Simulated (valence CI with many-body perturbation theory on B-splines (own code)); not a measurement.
# Rf⁷⁰⁺: what each term of the Hamiltonian does

Computed by configuration interaction combined with many-body perturbation theory (CI+MBPT): six valence electrons over a frozen Dirac-Fock core [Ar] 3d10, a basis of 9 s, 9 p, 8 d, 6 f, 3 g, 1 h functions for each j, with the one-electron correlation potential Σ1 (screened to all orders), the two-electron term Σ2, the three-electron term Σ3, Breit, model QED; selected single and double excitations, second order for the rest, scaled by the run's own slope (own B-spline code, finite nucleus).

The last digits are not significant, and no measured levels were compared; by estimate large intervals hold to a few tenths of a per cent, small ones and those within an open d or f shell to about a per cent. Among the levels kept, up to 680 cm⁻¹ of a level comes from second order outside the variational space, and about a tenth of that is noise between levels of different J, which matters for small intervals.

Each rung adds one term. CI alone is the Dirac-Coulomb CI over the frozen core; QED comes last and gives the full result, which names the levels. Energies are above (4s^2 4p1/2^2 4p3/2^2) J=2 on the same rung, in × 10³ cm⁻¹.

Levels are named by their leading jj configuration (3d3/2^4 stands for four electrons in 3d with j = 3/2), which in mixed levels can hold well under half, so a name can repeat and another be missing. Letters in brackets count levels of one name in rising energy.

```tsv
Level	CI alone	+ Σ1	+ Σ2	+ Σ3	+ Breit	Full
(4s^2 4p1/2^2 4p3/2^2) J=0	116.59	116.60	115.40	115.00	116.67	116.68
(4s^2 4p1/2^2 4p3/2 4d3/2) J=2	2167.8	2164.3	2161.4	2161.8	2159.1	2148.2
(4s^2 4p1/2^2 4p3/2 4d3/2) J=0	2206.2	2202.7	2199.6	2200.0	2199.4	2188.5
(4s^2 4p1/2^2 4p3/2 4d3/2) J=1	2221.3	2217.9	2213.9	2214.1	2211.7	2200.8
(4s^2 4p1/2^2 4p3/2 4d3/2) J=3	2224.9	2221.5	2218.2	2218.4	2214.2	2203.3
(4s^2 4p1/2^2 4p3/2 4d5/2) J=4	3139.2	3137.8	3134.6	3135.0	3115.9	3107.0
(4s^2 4p1/2^2 4p3/2 4d5/2) J=2	3204.7	3203.3	3197.1	3197.4	3179.4	3170.5
(4s^2 4p1/2^2 4p3/2 4d5/2) J=3	3338.3	3337.0	3326.1	3325.7	3307.1	3298.2
(4s^2 4p1/2^2 4p3/2 4d5/2) J=1	3388.1	3386.8	3377.7	3377.0	3360.6	3351.7
(4s^2 4p1/2^2 4d3/2^2) J=2	4379.4	4372.6	4366.2	4366.9	4361.5	4339.6
(4s^2 4p1/2^2 4d3/2^2) J=0	4503.3	4496.5	4488.9	4489.2	4486.2	4464.3
(4s^2 4p1/2 4p3/2^3) J=1	4926.1	4931.8	4937.4	4937.6	4886.1	4887.0
(4s^2 4p1/2 4p3/2^3) J=2	4978.3	4983.9	4989.0	4989.0	4936.4	4937.2
(4s^2 4p1/2^2 4d3/2 4d5/2) J=3	5392.6	5388.0	5379.3	5379.8	5358.4	5339.2
(4s^2 4p1/2^2 4d3/2 4d5/2) J=4	5417.3	5413.1	5405.9	5406.4	5382.8	5364.8
(4s^2 4p1/2^2 4d3/2 4d5/2) J=2	5449.4	5444.8	5434.7	5435.1	5414.1	5394.8
(4s^2 4p1/2^2 4d3/2 4d5/2) J=1	5486.7	5481.9	5470.4	5470.7	5452.1	5432.2
(4s^2 4p1/2^2 4p3/2 4f5/2) J=3	5611.1	5608.7	5599.6	5596.9	5571.9	5559.8
(4s^2 4p1/2^2 4p3/2 4f5/2) J=2	5656.5	5654.2	5645.1	5642.0	5617.2	5605.4
(4s^2 4p1/2^2 4p3/2 4f5/2) J=1	5673.3	5671.1	5662.7	5659.6	5636.1	5624.8
(4s^2 4p1/2^2 4p3/2 4f5/2) J=4	5732.0	5729.5	5717.8	5714.5	5686.9	5674.1
(4s^2 4p1/2^2 4p3/2 4f7/2) J=5	5948.8	5948.1	5941.0	5937.7	5900.8	5890.5
(4s^2 4p1/2^2 4p3/2 4f7/2) J=3	5950.2	5949.5	5941.9	5938.7	5903.7	5893.4
(4s^2 4p1/2^2 4p3/2 4f7/2) J=4	5964.0	5963.0	5955.7	5952.4	5917.6	5906.6
(4s^2 4p1/2^2 4p3/2 4f7/2) J=2	6050.4	6049.6	6041.5	6037.6	6004.3	5993.8
(4s^2 4p1/2^2 4d5/2^2) J=4	6522.1	6519.5	6503.2	6502.6	6465.2	6447.7
(4s 4p1/2^2 4p3/2^3) J=2	6503.0	6506.6	6508.6	6509.5	6489.2	6454.5
(4s^2 4p1/2^2 4d5/2^2) J=2	6546.8	6544.1	6528.5	6528.2	6493.0	6475.3
(4s^2 4p1/2^2 4d5/2^2) J=0	6654.1	6651.4	6635.4	6635.0	6602.5	6584.6
(4s 4p1/2^2 4p3/2^3) J=1	6668.6	6672.1	6670.4	6670.9	6648.6	6616.1
(4s^2 4p1/2 4p3/2^2 4d3/2) J=2 [a]	7033.9	7036.1	7039.6	7040.4	6984.5	6974.4
```

(1) How does the ionisation energy move along the ladder, and which term matters most?

## Answers

(1) CI alone 5311.2, + Σ1 5312.9, + Σ2 5313.8, + Σ3 5313.1, + Breit 5307.8, + QED 5306.8 eV. The largest step is Breit, -5.3 eV. NIST lists 5300 ± 60 eV (theoretical).

Time and hardware: the calculation behind this took 9.8 min (wall time) on one thread of Intel Xeon at 2.3 GHz. The host was shared with other jobs, which can slow a run.
